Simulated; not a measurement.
`[CH3][AlH][CH2]Br` + `OB[SiH3]` → `[CH3][AlH][SiH3]` + `OBCBr`  (redistribution)

Calculated with an electronic-structure code (gas phase, PBE0-D4/def2-TZVP geometries, no zero-point term in ΔE). CCSD(T)/CBS is the MP2 limit (def2-TZVPP, def2-QZVPP) plus CCSD(T) − MP2 in def2-TZVPP, frozen cores. Functionals use def2-TZVPP. B3LYP here is the variant with VWN-RPA as its local correlation; programs differ in this. For Br outer-core shells are correlated without core-valence functions, which leaves a few kJ/mol of doubt a bond. Scalar relativity is left out up to krypton. One conformer a species, not always the lowest.

`[CH3][AlH][CH2]Br`:

Z-matrix (Å, degrees):
```
C
Al 1 1.942
H 1 1.095 2 110.6
H 1 1.095 2 110.5 3 -116.9
H 1 1.092 2 113.0 3 121.6
C 2 1.971 1 121.3 3 58.0
H 2 1.592 1 123.3 3 -122.2
Br 6 1.955 2 111.6 1 -1.3
H 6 1.092 2 113.2 1 -120.7
H 6 1.092 2 113.1 1 117.9
```

`OB[SiH3]`:

Z-matrix (Å, degrees):
```
Si
B 1 2.027
H 1 1.492 2 109.6
H 1 1.488 2 113.7 3 -121.5
H 1 1.492 2 109.6 3 117.0
O 2 1.350 1 119.4 3 121.3
H 2 1.206 1 121.4 3 -58.6
H 6 0.962 2 113.7 1 -180.0
```

`[CH3][AlH][SiH3]`:

```xyz
10

C    -0.224    1.892    0.079
Al   -0.520    0.068    0.710
Si    0.499   -1.843   -0.457
H     0.206    2.509    0.876
H     0.434    1.956   -0.790
H    -1.179    2.360   -0.187
H    -1.437   -0.165    1.992
H     1.987   -1.715   -0.494
H     0.049   -1.895   -1.881
H     0.186   -3.167    0.152
```

`OBCBr`:

Cartesian coordinates in Å:
```
O 1.042 0.377 -1.200
B -0.104 -0.036 -0.615
C -0.289 0.248 0.916
Br 0.024 -1.529 1.682
H 1.112 0.124 -2.123
H -0.943 -0.621 -1.243
H -1.294 0.528 1.224
H 0.451 0.910 1.360
```

```json
{"level": "PBE-D4", "ΔE (kJ/mol)": "-44.1", "difference from CCSD(T)/CBS": "-5.6"}
{"level": "r2SCAN-D4", "ΔE (kJ/mol)": "-42.0", "difference from CCSD(T)/CBS": "-3.5"}
{"level": "PBE0-D4", "ΔE (kJ/mol)": "-45.0", "difference from CCSD(T)/CBS": "-6.5"}
{"level": "B3LYP-D4", "ΔE (kJ/mol)": "-38.9", "difference from CCSD(T)/CBS": "-0.4"}
{"level": "ωB97X-V", "ΔE (kJ/mol)": "-38.0", "difference from CCSD(T)/CBS": "0.5"}
{"level": "ωB97M-V", "ΔE (kJ/mol)": "-35.4", "difference from CCSD(T)/CBS": "3.1"}
{"level": "B2PLYP", "ΔE (kJ/mol)": "-39.2", "difference from CCSD(T)/CBS": "-0.7"}
{"level": "PBE", "ΔE (kJ/mol)": "-44.8", "difference from CCSD(T)/CBS": "-6.3"}
{"level": "r2SCAN", "ΔE (kJ/mol)": "-42.1", "difference from CCSD(T)/CBS": "-3.6"}
{"level": "PBE0", "ΔE (kJ/mol)": "-45.6", "difference from CCSD(T)/CBS": "-7.1"}
{"level": "B3LYP", "ΔE (kJ/mol)": "-40.1", "difference from CCSD(T)/CBS": "-1.6"}
{"level": "HF/def2-TZVPP", "ΔE (kJ/mol)": "-42.7", "difference from CCSD(T)/CBS": "-4.2"}
{"level": "MP2/def2-TZVPP", "ΔE (kJ/mol)": "-38.8", "difference from CCSD(T)/CBS": "-0.3"}
{"level": "SCS-MP2/def2-TZVPP", "ΔE (kJ/mol)": "-38.2", "difference from CCSD(T)/CBS": "0.3"}
{"level": "CCSD/def2-TZVPP", "ΔE (kJ/mol)": "-41.5", "difference from CCSD(T)/CBS": "-3.0"}
{"level": "CCSD(T)/def2-TZVPP", "ΔE (kJ/mol)": "-41.3", "difference from CCSD(T)/CBS": "-2.8"}
{"level": "HF/def2-QZVPP", "ΔE (kJ/mol)": "-41.9", "difference from CCSD(T)/CBS": "-3.4"}
{"level": "MP2/def2-QZVPP", "ΔE (kJ/mol)": "-36.9", "difference from CCSD(T)/CBS": "1.6"}
{"level": "SCS-MP2/def2-QZVPP", "ΔE (kJ/mol)": "-36.5", "difference from CCSD(T)/CBS": "2.0"}
{"level": "HF/CBS(def2)", "ΔE (kJ/mol)": "-41.8", "difference from CCSD(T)/CBS": "-3.3"}
{"level": "MP2/CBS(def2)", "ΔE (kJ/mol)": "-36.0", "difference from CCSD(T)/CBS": "2.5"}
{"level": "CCSD/CBS(def2)", "ΔE (kJ/mol)": "-38.7", "difference from CCSD(T)/CBS": "-0.2"}
{"level": "CCSD(T)/CBS", "ΔE (kJ/mol)": "-38.5", "difference from CCSD(T)/CBS": "0"}
```

Largest T1 diagnostic among the species: 0.014.

CCSD(T)/CBS has its own doubt, a few kJ/mol and more with outer-core shells, so smaller differences from it don't rank the levels.

Wall times of runs on species here (8 to 10 atoms): PBE-D4/def2-TZVPP single point (4 runs), 1.8 to 2.8 s each on 2 to 4 threads; B3LYP-D4/def2-TZVPP single point (4 runs), 2.6 to 4.8 s each on 2 to 4 threads; wB97X-V/def2-TZVPP single point (4 runs), 6.5 to 9 s each on 2 to 4 threads; wB97M-V/def2-TZVPP single point (4 runs), 8 to 13 s each on 2 to 4 threads; MP2/def2-QZVPP single point (4 runs), 11 to 22 s each on 2 to 4 threads; PBE0-D4/def2-TZVP vibrational analysis (3 runs), 57 s to 1.8 min each on 2 threads. They ran on AMD EPYC 7R13 or Arm Neoverse V1 (where recorded). Some hosts were shared, and the program was a development build.
